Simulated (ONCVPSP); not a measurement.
PBE ONCV dataset for platinum, scalar-relativistic all-electron reference.

ONCVPSP 4.0.1 input, shortened (lines: element, Z, core and valence counts, functional; n l f; lmax; l rc ep ncon nbas qcut; lloc lpopt rc5 dvloc0; l nproj debl; icmod fcfact rcfact), PBE, scalar-relativistic:

```
  Pt 78.00   10    4        4      upf
    1    0    2.00
    2    0    2.00
    2    1    6.00
    3    0    2.00
    3    1    6.00
    3    2   10.00
    4    0    2.00
    4    1    6.00
    4    2   10.00
    4    3   14.00
    5    0    2.00
    5    1    6.00
    5    2    9.00
    6    0    1.00
    2
    0    1.50    0.00    3    6    7.10
    1    1.35    0.00    4    8   10.40
    2    1.55    0.00    4    7    5.90
    4    3    1.10    2.00
    0    2    3.70
    1    2    1.50
    2    3    1.70
    0    0.00    0.00
```

In the p channel the program set the typed energies aside and used -2.059, 0.250 Ha.

All-electron outer shells of the reference configuration (PBE, scalar-relativistic, ld1.x):

```json
{"shell": "5s", "level (eV)": "-101.82", "outermost node (bohr)": "0.49", "outermost maximum (bohr)": "0.87"}
{"shell": "4f", "level (eV)": "-70.08", "outermost node (bohr)": "–", "outermost maximum (bohr)": "0.38"}
{"shell": "5p", "level (eV)": "-56.02", "outermost node (bohr)": "0.53", "outermost maximum (bohr)": "0.98"}
{"shell": "5d", "level (eV)": "-6.14", "outermost node (bohr)": "0.57", "outermost maximum (bohr)": "1.26"}
{"shell": "6s", "level (eV)": "-5.66", "outermost node (bohr)": "1.14", "outermost maximum (bohr)": "2.38"}
```

Problem. Estimate the cutoffs (Ha) at which the residual kinetic energy of the hardest occupied pseudo-wave falls to 1 and 0.1 mHa per electron.

Solution. 38 Ha and 53 Ha.

Problem. What does a ghost test show?

Solution. No bound ghost flagged; no localised positive-energy state flagged.

Problem. Tests: 5s2 5p6 5d9 6s0; 5s2 5p6 5d8 6s0; 5s2 5p6 5d7 6s0; 5s2 5p6 5d9 6s0.5. Which has the largest error in its energy relative to the reference configuration, and how large is it?

Solution. 5s2 5p6 5d7 6s0, with -13 meV (all-electron minus pseudo) on +61.38 eV.

Cost: the ONCVPSP run behind this needed 6.4 s (wall time) on one thread (processor not recorded).
